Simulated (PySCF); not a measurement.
A species of formula C5H7FOSi has this rotational fingerprint, computed with B3LYP/def2-SVPD in PySCF (dipole) on a GFN2-xTB geometry, gas phase:

- Rotational constants: A = 1766, B = 1585, C = 1062 MHz
- Dipole components: |μa| = 1.86 D, |μb| = 2.07 D, |μc| = 0.46 D
- Inertial defect: -129.07 u·Å²
- κ: 0.48

Problem. Which candidate fits, each taken in the one conformer that was computed?
A. `[CH2:1]=[CH:2][C:3](=[O:4])[Si@@H:5]([F:6])[CH:7]=[CH2:8]` with C1–C2–C3–O4 5°, C2–C3–Si5–F6 6°, C3–Si5–C7–C8 33°
B. `[CH:1]#[C:2][C:3](=[O:4])[C@H:5]([SiH3:6])[CH2:7][F:8]` with C2–C3–C5–Si6 -84°, C3–C5–C7–F8 162°
C. `[CH:1]#[C:2][C@@H:3]1[CH2:4][CH2:5][O:6][Si@H:7]1[F:8]` with C2–C3–C4–C5 -88°, C3–C4–C5–O6 -39°, C4–C5–O6–Si7 28°, C5–O6–Si7–F8 -123°
D. `[CH3:1][CH2:2][Si@@H:3]1[C:4](=[O:5])[CH:6]=[C:7]1[F:8]` with C1–C2–Si3–C4 41°

Solution. D. It is CC[Si@@H]1C(=O)C=C1F, an asymmetric top, point group C1. The candidates at the same level (rigid rotor, commonest isotopes):

```tsv
SMILES	A (MHz)	B (MHz)	C (MHz)	μa (D)	μb (D)	μc (D)	Δ (u·Å²)	point group	rotor
C=CC(=O)[Si@@H](F)C=C	2397	1218	901.3	0.21	0.24	0.73	-64.92	C1	asymmetric top
C#C[C@@H]1CCO[Si@H]1F	2619	1436	1140	1.89	0.82	0.39	-101.63	C1	asymmetric top
C#CC(=O)[C@H]([SiH3])CF	2587	1113	925.4	1.36	1.65	1.98	-103.24	C1	asymmetric top
CC[Si@@H]1C(=O)C=C1F	1766	1585	1062	1.86	2.07	0.46	-129.07	C1	asymmetric top
```

`C#C[C@@H]1CCO[Si@H]1F` has A 48 % too high; `C#CC(=O)[C@H]([SiH3])CF` has A 46 % too high; `C=CC(=O)[Si@@H](F)C=C` has A 36 % too high. No structure here is proved a minimum.

Run times: 4 timed runs behind this (TDDFT B3LYP/def2-SVPD; inputs of 15 atoms) took 47 to 92 s of wall time each, on one thread of Arm Neoverse N1 or Arm Neoverse V2 (where recorded). Some hosts were shared with other jobs.
